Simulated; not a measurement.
`C=[CH][AlH][OH]` and `C=[CH][AlH][Cl]` differ in one atom or group.

PBE0-D4/def2-TZVP geometries, multiplicity 1. Each molecule was computed in one conformer, which needn't be the lowest.

| property | `C=[CH][AlH][OH]` |
| --- | --- |
| HOMO–LUMO gap (PBE/def2-TZVPP) / eV | 4.67 |
| LUMO energy (PBE0/def2-TZVPP) / eV | -1.16 |
| size of the dipole moment (PBE/def2-TZVPP) / D | 0.36 |
| LUMO energy (ωB97M-V/def2-TZVPP) / eV | 0.64 |
| ideal-gas entropy at 298 K and 1 bar (rigid rotor, harmonic PBE0-D4/def2-TZVP) / J/(mol·K) | 318 |
| HOMO–LUMO gap (PBE0/def2-TZVPP) / eV | 6.80 |

(1) Give the same properties after the change, and the shifts. (An estimate is asked.)

Answers

(1) Computed: 
```tsv
property	`C=[CH][AlH][Cl]`	shift
HOMO–LUMO gap (PBE/def2-TZVPP) / eV	4.46	-0.21
LUMO energy (PBE0/def2-TZVPP) / eV	-1.69	-0.53
size of the dipole moment (PBE/def2-TZVPP) / D	1.77	1.41
LUMO energy (ωB97M-V/def2-TZVPP) / eV	0.10	-0.54
ideal-gas entropy at 298 K and 1 bar (rigid rotor, harmonic PBE0-D4/def2-TZVP) / J/(mol·K)	322	4
HOMO–LUMO gap (PBE0/def2-TZVPP) / eV	6.60	-0.20
```

With PBE0 the HOMO falls by 0.33 eV and the LUMO falls by 0.53 eV, so the gap narrows by about 0.20 eV. PBE moves the HOMO by -0.29 eV and ωB97M-V by -0.28 eV. The zero-point energy changes by -31.6 kJ/mol with -3 modes. Dipoles are sizes alone; their direction can turn.

Positive LUMOs are unbound, so they and the gaps depend on the basis.

Wall times of runs on species here (8 to 9 atoms): PBE0-D4/def2-TZVPP single point (2 runs), 3.5 to 12 s each; B97M-V/def2-TZVPP single point (2 runs), 9.5 to 24 s each; PBE0-D4/def2-TZVP relaxation (2 runs), 25 to 96 s each; PBE0-D4/def2-TZVP vibrational analysis (2 runs), 2.1 to 6.6 min each. They ran on 2 threads of AMD EPYC (where recorded). Some hosts were shared, so the times are rough. The program was a development build.
